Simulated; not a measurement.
The numbers below are computed, except where a source is named.
All-electron atom: Zr2.5+ in [Kr] 4d(up 1, down 0.5) (fractional occupations, a model configuration). Level of theory: scalar-relativistic Kohn-Sham, PBE, spin-polarised, spherical densities, finite nucleus; Fermi nuclear charge, rms radius 4.2694 fm (a radial shooting solver on a logarithmic mesh with Libxc functionals).

Unscreened Slater integrals over Kohn-Sham orbitals (hartree). They are taken over the spin-up orbitals.

integral,value
"F0(4d,4d)",0.47350
"F2(4d,4d)",0.23872
"F4(4d,4d)",0.15569
"F0(4d,4p)",0.54520
"F2(4d,4p)",0.26179
"G1(4d,4p)",0.32036
"G3(4d,4p)",0.19480
"F0(4d,4s)",0.56372
"G2(4d,4s)",0.22283
"F0(4p,4p)",0.66526
"F2(4p,4p)",0.35069
"F0(4p,4s)",0.70104
"G1(4p,4s)",0.47452
"F0(4s,4s)",0.74419

Derived for the open shells (J is the average intra-shell exchange parameter used in DFT+U). 4d: Racah B = F2/49 - 5 F4/441 = 0.003107 hartree, C = 35 F4/441 = 0.01236 hartree, C/B = 3.98, F4/F2 = 0.652, J = (F2 + F4)/14 = 0.02817 hartree.

Time and hardware: the calculation behind this needed 0.4 s of wall time on one thread (processor not recorded).
